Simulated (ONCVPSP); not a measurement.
# Fr (Z = 87): ONCV pseudisation with PBE, scalar-relativistic reference atom.

ONCVPSP 4.0.1 was run on this input:

```
# ATOM AND REFERENCE CONFIGURATION
# atsym  z   nc   nv     iexc    psfile
  Fr 87.00   14    3        4      upf
#
#   n    l    f
    1    0    2.00
    2    0    2.00
    2    1    6.00
    3    0    2.00
    3    1    6.00
    3    2   10.00
    4    0    2.00
    4    1    6.00
    4    2   10.00
    4    3   14.00
    5    0    2.00
    5    1    6.00
    5    2   10.00
    6    0    2.00
    6    1    6.00
    7    0    0.50
    7    1    0.50
#
# PSEUDOPOTENTIAL AND OPTIMIZATION
# lmax
    2
#
#   l,   rc,      ep,       ncon, nbas, qcut
    0    3.90    0.00    4    9    2.00
    1    4.00    0.00    4    8    3.70
    2    3.90    0.29    3    8    2.10
#
# LOCAL POTENTIAL
# lloc, lpopt,  rc(5),   dvloc0
    0    5    3.90    0.00
#
# VANDERBILT-KLEINMAN-BYLANDER PROJECTORs
# l, nproj, debl
    0    0    1.70
    1    2    2.80
    2    2    3.10
#
# MODEL CORE CHARGE
# icmod, fcfact, rcfact
    2    0.25    1.00
#
# LOG DERIVATIVE ANALYSIS
# epsh1, epsh2, depsh
   -2.00    5.00    0.02
#
# OUTPUT GRID
# rlmax, drl
    6.00    0.01
#
# TEST CONFIGURATIONS
# ncnf
    4
# nvcnf
#   n    l    f
    3
    6    1    6.00
    7    0    1.00
    7    1    0.00
#
    3
    6    1    6.00
    7    0    0.00
    7    1    0.00
#
    3
    6    1    6.00
    7    0    0.50
    7    1    0.00
#
    4
    6    1    6.00
    7    0    0.50
    7    1    0.00
    6    2    0.50
#
```

Command:

```bash
oncvpsp.x < Fr.dat > Fr.out
```

The program printed (shortened: citation, most of the input echo, consistency checks and plot data are left out):

```
ONCVPSP  (Optimized Norm-Conservinng Vanderbilt PSeudopotential)
scalar-relativistic version 4.0.1

#   n    l    f        energy (Ha)
    1    0    2.00    -3.7271569E+03
    2    0    2.00    -6.8185074E+02
    2    1    6.00    -5.7608941E+02
    3    0    2.00    -1.6821346E+02
    3    1    6.00    -1.3842123E+02
    3    2   10.00    -1.1041402E+02
    4    0    2.00    -4.0719850E+01
    4    1    6.00    -3.0973488E+01
    4    2   10.00    -2.0437766E+01
    4    3   14.00    -9.0014940E+00
    5    0    2.00    -8.1787465E+00
    5    1    6.00    -5.3033945E+00
    5    2   10.00    -2.1456864E+00
    6    0    2.00    -1.0739162E+00
    6    1    6.00    -4.7596071E-01
    7    0    0.50    -9.4793591E-02
    7    1    0.50    -3.5747502E-02

Reference configufation results
  iterations    25
  all-electron total energy (Ha)   -2.42585705D+04

Begin loop to  construct optimized pseudo wave functions
and semi-local pseudopoentials for all angular momenta

Calculating optimized projector #   1

 for l=   0

    Fraction of norm inside rc  0.217699
    Optimizing pswf for qcut=   2.00 a_B^-1,  ecut=   2.01 Ha
    Residual kinetic energy error=  1.98D-05 Ha
 ERROR pspot:  first pseudo wave function has node,          program will stop
 ERROR pspot: try changing psp parameters for this l
```

The run stopped because the optimised pseudo-wave of the first projector has a node, so the radial equation cannot be inverted for a potential.

The run took about 0.67 s on one core of a shared server CPU.
